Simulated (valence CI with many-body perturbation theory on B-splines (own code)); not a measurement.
Results of a calculation; reference values are marked as such.
## Level structure of Hs26+

Method: relativistic CI+MBPT: four valence electrons over a frozen Dirac-Fock core [Xe] 4f14 5d10, a basis of 7 s, 7 p, 7 d, 7 f, 4 g, 2 h functions for each j, with the one-electron correlation potential Σ1, the two-electron term Σ2, the three-electron term Σ3, Breit, model QED; selected CI, second order for the rest, scaled by the run's own slope (own B-spline code, finite nucleus).

The last digits are not significant, and no measured levels were compared; by estimate large intervals hold to a few tenths of a per cent, small ones and those within an open d or f shell to about a per cent. The start configuration was taken from a lighter ion of the sequence.

Levels 136 to 180 of 193, with energies above the lowest level, (5f5/2^3 6s) J=4. "Leading %" is the weight of the configuration and term that name the level; weights of strongly mixed levels are sums over their largest components and can fall short. In the jj column 3d3/2^4 stands for four electrons in 3d with j = 3/2.

```csv
No.,Configuration,Term,J,E (cm⁻¹),Leading %,g,Second component,Leading jj
136,5f³6s,¹F°,3,181740,42,1.002,21 % 5f³6s ³F°,5f5/2 5f7/2^2 6s (82 %)
137,5f⁴,¹L,8,184500,43,1.074,24 % 5f⁴ ⁵I,5f5/2 5f7/2^3 (51 %)
138,5f⁴,³K,7,185860,59,1.058,35 % 5f⁴ ³I,5f5/2^2 5f7/2^2 (93 %)
139,5f³6s,³H°,6,186670,53,1.160,21 % 5f³6s ⁵G°,5f7/2^3 6s (87 %)
140,5f³6s,¹G°,4,190210,42,1.037,22 % 5f³6s ³F°,5f7/2^3 6s (74 %)
141,5f³6s,³P°,2,190640,31,1.244,26 % 5f³6s ¹D°,5f7/2^3 6s (93 %)
142,5f⁴,³F,3,190950,44,1.096,25 % 5f⁴ ³D,5f5/2^2 5f7/2^2 (71 %)
143,5f²6s²,¹S,0,191660,62,,15 % 5f²6s² ³P,5f7/2^2 6s^2 (72 %)
144,5f⁴,³H,5,191990,45,1.067,32 % 5f⁴ ³G,5f5/2^2 5f7/2^2 (71 %)
145,5f⁴,³H,6,193250,31,1.063,31 % 5f⁴ ¹I,5f5/2^2 5f7/2^2 (73 %)
146,5f⁴,³G,4,194260,43,1.048,18 % 5f⁴ ¹G,5f5/2^2 5f7/2^2 (55 %)
147,5f³6s,³D°,1,194360,42,0.936,34 % 5f³6s ¹P°,5f7/2^3 6s (96 %)
148,5f³6s,³D°,3,195250,55,1.224,18 % 5f³6s ³F°,5f7/2^3 6s (56 %)
149,5f⁴,³P,2,196000,43,1.257,22 % 5f⁴ ³F,5f5/2 5f7/2^3 (67 %)
150,5f⁴,³D,1,196390,48,0.852,40 % 5f⁴ ³P,5f5/2 5f7/2^3 (79 %)
151,5f⁴,³G,4,196720,39,1.029,23 % 5f⁴ ³H,5f5/2 5f7/2^3 (52 %)
152,5f³6s,³G°,5,198470,37,1.066,34 % 5f³6s ¹H°,5f7/2^3 6s (92 %)
153,5f⁴,³L,9,198540,71,1.080,29 % 5f⁴ ³M,5f5/2 5f7/2^3 (100 %)
154,5f⁴,³F,2,199810,37,1.107,26 % 5f⁴ ³P,5f5/2^2 5f7/2^2 (58 %)
155,5f⁴,³I,5,199840,30,1.080,16 % 5f⁴ ³G,5f5/2 5f7/2^3 (85 %)
156,5f⁴,³F,3,200280,43,1.175,36 % 5f⁴ ³D,5f5/2 5f7/2^3 (85 %)
157,5f³6s,¹D°,2,200710,38,0.934,31 % 5f³6s ³F°,5f5/2 5f7/2^2 6s (56 %)
158,5f⁴,³H,6,201330,47,1.098,30 % 5f⁴ ³I,5f5/2 5f7/2^3 (70 %)
159,5f⁴,³P,1,202340,46,1.105,36 % 5f⁴ ³D,5f5/2^2 5f7/2^2 (66 %)
160,5f⁴,³H,4,209590,24,1.119,23 % 5f⁴ ³F,5f5/2 5f7/2^3 (59 %)
161,5f⁴,³I,7,210170,47,1.059,43 % 5f⁴ ¹K,5f5/2 5f7/2^3 (96 %)
162,5f⁴,¹N,10,213830,55,1.043,45 % 5f⁴ ³M,5f5/2 5f7/2^3 (93 %)
163,5f⁴,³H,6,216130,47,1.129,22 % 5f⁴ ⁵G,5f5/2 5f7/2^3 (56 %)
164,5f⁴,¹G,4,216140,45,1.076,34 % 5f⁴ ³F,5f5/2 5f7/2^3 (74 %)
165,5f⁴,¹D,2,217530,39,1.033,24 % 5f⁴ ³F,5f5/2 5f7/2^3 (58 %)
166,5f⁴,³H,4,219030,28,1.077,21 % 5f⁴ ¹G,5f5/2 5f7/2^3 (64 %)
167,5f⁴,³H,5,219620,40,1.094,27 % 5f⁴ ³G,5f5/2 5f7/2^3 (80 %)
168,5f⁴,³G,3,219760,55,0.902,30 % 5f⁴ ³F,5f5/2 5f7/2^3 (83 %)
169,5f⁴,¹I,6,220850,37,1.047,32 % 5f⁴ ³H,5f5/2 5f7/2^3 (89 %)
170,5f⁴,³G,5,222750,53,1.102,29 % 5f⁴ ³H,5f5/2 5f7/2^3 (74 %)
171,5f⁴,¹D,2,224860,41,0.980,31 % 5f⁴ ³F,5f5/2 5f7/2^3 (51 %)
172,5f⁴,³F,3,227130,34,1.104,27 % 5f⁴ ³G,5f5/2 5f7/2^3 (85 %)
173,5f³6s,³F°,2,230050,77,0.761,10 % 5f³6s ³D°,5f7/2^3 6s (54 %)
174,5f⁴,¹L,8,230780,48,1.058,47 % 5f⁴ ³K,5f5/2 5f7/2^3 (91 %)
175,5f³6s,³F°,3,232210,60,1.079,26 % 5f³6s ¹F°,5f5/2 5f7/2^2 6s (49 %)
176,5f⁴,³H,6,232560,43,1.069,40 % 5f⁴ ¹I,5f5/2^2 5f7/2^2 (68 %)
177,5f⁴,³F,4,233630,39,1.072,34 % 5f⁴ ¹G,5f5/2^2 5f7/2^2 (50 %)
178,5f³6s,³F°,4,235750,66,1.206,14 % 5f³6s ¹G°,5f7/2^3 6s (82 %)
179,5f⁴,³I,7,236280,62,1.092,27 % 5f⁴ ³K,5f5/2 5f7/2^3 (96 %)
180,5f⁴,³K,8,237050,48,1.090,21 % 5f⁴ ¹L,5f7/2^4 (87 %)
```

Where two levels of one J and parity lie close, their mixing, g and order are uncertain.

Cost: the run behind this took 4.9 min of wall time on one thread of Intel Xeon at 2.3 GHz. The host was shared, so the time is rough.
